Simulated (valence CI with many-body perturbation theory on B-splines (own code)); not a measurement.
**Hs XCIII: magnetic and hyperfine properties of the levels**

Calculated by configuration interaction combined with many-body perturbation theory (CI+MBPT): six valence electrons over a frozen Dirac-Fock core [Ne], radial functions for each j: 9 s, 9 p, 8 d, 6 f, 3 g, 1 h, with the one-electron correlation potential Σ1 (screened to all orders), the two-electron term Σ2, the three-electron term Σ3, Breit, model QED; selected single and double excitations, second order for the rest, scaled by the run's own slope (own B-spline code, finite nucleus).

The last digits are not significant, and no measured levels were compared; by estimate large intervals hold to a few tenths of a per cent, small ones and those within an open d or f shell to about a per cent. Among the levels kept, up to 1500 cm⁻¹ of a level comes from second order outside the variational space, and about a tenth of that is noise between levels of different J, which matters for small intervals.

A/g_I is the dipole constant over the nuclear g factor μ/I (μ in nuclear magnetons, uniformly magnetised nucleus), B/Q the quadrupole constant per barn. Both hold the static response of the core; the bare values leave it out. Large factors of s and p1/2 electrons are usually good to 5 to 10 %; those of open d and f shells near neutrality can be off by tens of per cent, and small factors of p3/2, d and f electrons come from cancelling terms and can be off by a factor of two or in sign, in half-filled shells by more. B is blank for J = 1/2, where it vanishes, and for nearly pure S terms. Energies count from the lowest level. Levels with J = 0 are left out.

Levels are named by their leading jj configuration (3d3/2^4 stands for four electrons in 3d with j = 3/2), which in mixed levels can hold well under half, so a name can repeat and another be missing. Letters in brackets count levels of one name in rising energy.

| Level | E (eV) | g | A/g_I (MHz) | A/g_I bare | B/Q (MHz/b) | B/Q bare |
| --- | --- | --- | --- | --- | --- | --- |
| (3s^2 3p1/2^2 3p3/2^2) J=2 | 0.0 | 1.305 | 808000 | 800000 | 45700 | 45200 |
| (3s^2 3p1/2^2 3p3/2 3d3/2) J=2 | 386.7 | 1.030 | 622000 | 628000 | -8230 | -7870 |
| (3s^2 3p1/2^2 3p3/2 3d3/2) J=3 | 400.8 | 1.043 | 620000 | 627000 | 2140000 | 2130000 |
| (3s^2 3p1/2^2 3p3/2 3d3/2) J=1 | 401.9 | 1.049 | 615000 | 622000 | -862000 | -858000 |
| (3s^2 3p1/2^2 3d3/2^2) J=2 | 790.5 | 0.758 | 437000 | 458000 | 2870 | 3110 |
| (3s^2 3p1/2^2 3p3/2 3d5/2) J=4 | 847.9 | 1.223 | 401000 | 404000 | 2120000 | 2110000 |
| (3s^2 3p1/2^2 3p3/2 3d5/2) J=2 | 863.8 | 1.192 | 216000 | 223000 | -1210000 | -1200000 |
| (3s^2 3p1/2^2 3p3/2 3d5/2) J=3 | 890.8 | 1.203 | 351000 | 354000 | -227000 | -222000 |
| (3s^2 3p1/2^2 3p3/2 3d5/2) J=1 | 910.8 | 1.060 | -324000 | -303000 | 269000 | 267000 |
| (3s^2 3p1/2^2 3d3/2 3d5/2) J=3 | 1262.0 | 1.054 | 240000 | 253000 | 79900 | 79200 |
| (3s^2 3p1/2^2 3d3/2 3d5/2) J=2 | 1279.4 | 1.142 | 184000 | 194000 | -165000 | -169000 |
| (3s^2 3p1/2^2 3d3/2 3d5/2) J=4 | 1284.4 | 1.026 | 264000 | 277000 | 620000 | 628000 |
| (3s^2 3p1/2^2 3d3/2 3d5/2) J=1 | 1290.1 | 1.478 | -46700 | -47600 | 117000 | 118000 |
| (3s^2 3p1/2^2 3d5/2^2) J=4 | 1746.3 | 1.167 | 161000 | 170000 | 251000 | 252000 |
| (3s^2 3p1/2^2 3d5/2^2) J=2 | 1763.3 | 1.177 | 161000 | 170000 | -171000 | -172000 |
| (3s^2 3p1/2 3p3/2^3) J=1 | 2402.4 | 1.474 | -4180000 | -4120000 | -925000 | -916000 |
| (3s^2 3p1/2 3p3/2^3) J=2 | 2415.2 | 1.130 | 5830000 | 5750000 | -1900000 | -1880000 |
| (3s 3p1/2^2 3p3/2^3) J=2 | 2742.7 | 1.404 | 1.14e+07 | 1.12e+07 | -1640000 | -1630000 |
| (3s^2 3p1/2 3p3/2^2 3d3/2) J=1 [a] | 2758.4 | 1.137 | -5230000 | -5130000 | -509000 | -507000 |
| (3s^2 3p1/2 3p3/2^2 3d3/2) J=2 [a] | 2770.7 | 1.037 | 2550000 | 2530000 | -877000 | -869000 |
| (3s^2 3p1/2 3p3/2^2 3d3/2) J=3 [a] | 2781.3 | 1.031 | 2620000 | 2600000 | 118000 | 120000 |
| (3s^2 3p1/2 3p3/2^2 3d3/2) J=1 [b] | 2785.0 | 1.084 | 2130000 | 2110000 | -512000 | -508000 |
| (3s^2 3p1/2 3p3/2^2 3d3/2) J=4 | 2789.7 | 1.018 | 3180000 | 3140000 | 346000 | 352000 |
| (3s^2 3p1/2 3p3/2^2 3d3/2) J=2 [b] | 2816.3 | 0.765 | 5310000 | 5250000 | 1130000 | 1130000 |
| (3s^2 3p1/2 3p3/2^2 3d3/2) J=3 [b] | 2841.8 | 1.136 | -462000 | -442000 | 163000 | 165000 |
| (3s^2 3p1/2 3p3/2^2 3d3/2) J=2 [c] | 2860.6 | 1.240 | 2530000 | 2500000 | -314000 | -315000 |
| (3s^2 3p1/2 3p3/2^2 3d3/2) J=1 [c] | 2872.0 | 1.210 | -1360000 | -1330000 | 1120000 | 1110000 |
| (3s^2 3p1/2 3p3/2^2 3d3/2) J=1 [d] | 2897.1 | 1.068 | -5050000 | -4950000 | -899000 | -887000 |
| (3s 3p1/2^2 3p3/2^2 3d3/2) J=2 [a] | 3106.2 | 1.359 | 9390000 | 9240000 | -575000 | -576000 |
| (3s 3p1/2^2 3p3/2^2 3d3/2) J=1 [a] | 3111.9 | 1.658 | 7780000 | 7650000 | -404000 | -399000 |
| (3s 3p1/2^2 3p3/2^2 3d3/2) J=3 | 3122.3 | 1.256 | 7430000 | 7320000 | 14200 | 10700 |
| (3s 3p1/2^2 3p3/2^2 3d3/2) J=4 | 3127.5 | 1.175 | 6570000 | 6470000 | 533000 | 537000 |
| (3s 3p1/2^2 3p3/2^2 3d3/2) J=1 [b] | 3147.7 | 1.031 | 4580000 | 4520000 | -786 | -3590 |
| (3s^2 3p1/2 3p3/2 3d3/2^2) J=2 | 3151.1 | 0.839 | 1600000 | 1590000 | -1170000 | -1160000 |
| (3s^2 3p1/2 3p3/2 3d3/2^2) J=1 | 3164.7 | 0.424 | -409000 | -364000 | 414000 | 413000 |

Timing: the run behind this needed 7.2 min of wall time on one thread of Intel Xeon at 2.3 GHz. The host was shared, so the time is rough.
